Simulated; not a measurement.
Polarisabilities and homonuclear dispersion coefficients (atomic units). Calculated with a radial shooting solver on a logarithmic mesh with Libxc functionals: scalar-relativistic Kohn-Sham, LB94 model potential, spin-polarised, spherical densities, finite nucleus; open shells are filled with parallel spins first (spin-orbit coupling, left out, can overturn this in heavy ions); Fermi nuclear charge, rms radius of each element as measured or else 0.836 A^(1/3) + 0.57 fm. Response by self-consistent Sternheimer equations with the Hartree and adiabatic LDA kernel, the relativistic mass of each level held fixed and spin-orbit coupling left out. For heavy and open-shell atoms this level of theory can miss by tens of per cent. "Uncoupled" leaves out the induced potential. Quadrupole and octupole values are given only where no p, d or f shell is open.

| species | configuration | alpha1 (bohr^3) | alpha1, uncoupled | C6 | recommended alpha1 |
|---|---|---|---|---|---|
| Lu | [Xe] 4f14 5d1 6s2 | 87.91 | 165.3 | 1050 | 137 +/- 7 |
| Rn2+ | [Hg] 6p4 | 15.00 | 24.54 | 127.2 | - |
| Np | [Rn] 5f4 6d1 7s2 | 108.1 | 204.8 | - | 151 +/- 20 |
| V+ | [Ar] 3d4 | 11.97 | 14.62 | 44.53 | - |
| Cu2+ | [Ar] 3d9 | 2.768 | 3.518 | 7.571 | - |
| Tm | [Xe] 4f13 6s2 | 100.5 | 177.9 | 1239 | 144 +/- 15 |
| U+ | [Rn] 5f3 7s2 | 66.82 | 125.0 | - | - |
| Xe+ | [Kr] 4d10 5s2 5p5 | 17.70 | 29.43 | 152.4 | - |

Recommended values: Schwerdtfeger and Nagle, table of static dipole polarisabilities (2023 update), measured or computed.

Timing: 8 timed runs behind this needed 0.47 to 2.2 s of wall time each (median 1.5 s), on one thread (processor not recorded).
